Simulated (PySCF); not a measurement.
# Quadrupolar nuclei of `COc1ccncp1` in NMR

Species: C5H6NOP.
Geometry (GFN2-xTB, Å), atoms numbered from 1 in this order:
```xyz
14
C5H6NOP angstrom
C      2.5453    0.2355    0.3337
O      1.5325   -0.7097    0.0939
C      0.2669   -0.2483   -0.0015
C     -0.7073   -1.2150   -0.2361
C     -2.0496   -0.9152   -0.3593
N     -2.5804    0.2943   -0.2746
C     -1.8356    1.3456   -0.0578
P     -0.1086    1.4640    0.1624
H      3.4792   -0.3216    0.3775
H      2.3791    0.7577    1.2825
H      2.5915    0.9758   -0.4727
H     -0.3744   -2.2390   -0.3215
H     -2.7612   -1.7105   -0.5411
H     -2.3782    2.2858   -0.0074
```

Computed at PBE0/pcSseg-1 (PySCF, non-relativistic):

```
atom             environment  nucleus  spin I    Q (b)  CQ = χzz (MHz)      η
  O2       aryl ether oxygen      17O     5/2  -0.0256         -10.967  0.599
  N6  pyridine-type nitrogen      14N       1  0.02044          -5.376  0.337
```

**Question.** Which field gradients stand behind these couplings (CQ in MHz = 234.96 × Q in b × Vzz in au)?

**Answer.** The tensor is traceless, so η fixes the two smaller values:

```csv
atom,Vxx (au),Vyy (au),Vzz (au),Vzz (10²¹ V/m²)
O2,-0.366,-1.457,1.823,17.72
N6,0.371,0.748,-1.119,-10.88
```

**Question.** PQ = |CQ|√(1 + η²/3), νQ = 3|CQ|/[2I(2I − 1)], ν0 = |g|·7.62259 MHz/T·B with g(17O) = −0.75752, g(14N) = 0.40376: values at 14.1 T?

**Answer.** 
| atom | PQ (MHz) | νQ (MHz) | ν0 (MHz) | νQ/ν0 |
| --- | --- | --- | --- | --- |
| O2 | 11.60 | 1.645 | 81.42 | 0.020 |
| N6 | 5.477 | 8.064 | 43.40 | 0.186 |

For O2: PQ = 10.97 × 1.0581, νQ = 10.97 × 0.1500, ν0 = 5.7742 MHz/T × 14.1 T.

**Question.** For half-integer spins with νQ below a tenth of ν0, find the second-order shift of the centre of gravity of the central transition at 14.1, 18.8 and 23.5 T.

**Answer.** From −(3/40)(PQ/ν0)²[I(I + 1) − 3/4]/[I(2I − 1)]², which goes as 1/B² (ppm):

| site | 14.1 T | 18.8 T | 23.5 T |
| --- | --- | --- | --- |
| 17O at O2 | -122 | -68.6 | -43.9 |

**Question.** Take a correlation time of 15 ps, isotropic tumbling and extreme narrowing. What quadrupolar relaxation rates and linewidths follow?

**Answer.** Rate = (3π²/10) PQ² τc (2I + 3)/[I²(2I − 1)], the same for T1 and T2; width = rate/π.

```csv
site,spin factor (2I + 3)/[I²(2I − 1)],1/T1 (s⁻¹),T1 (ms),linewidth (Hz)
17O at O2,0.320,1910,0.523,609
14N at N6,5.000,6660,0.15,2120
```

Solvent, lattice and vibrations would change these gradients. One conformer (not necessarily the lowest) at the GFN2-xTB geometry, without solvent, vibrations or thermal averaging. GFN2-xTB bond lengths can be off by several hundredths of an ångström, more for odd bonds, and the gradients follow them. The small basis limits the accuracy of the gradients.

The run behind these numbers computed NMR shieldings as well. On Arm Neoverse V1, one thread (shared host), this took 23 s of wall time and 0.72 GiB of memory at its peak.
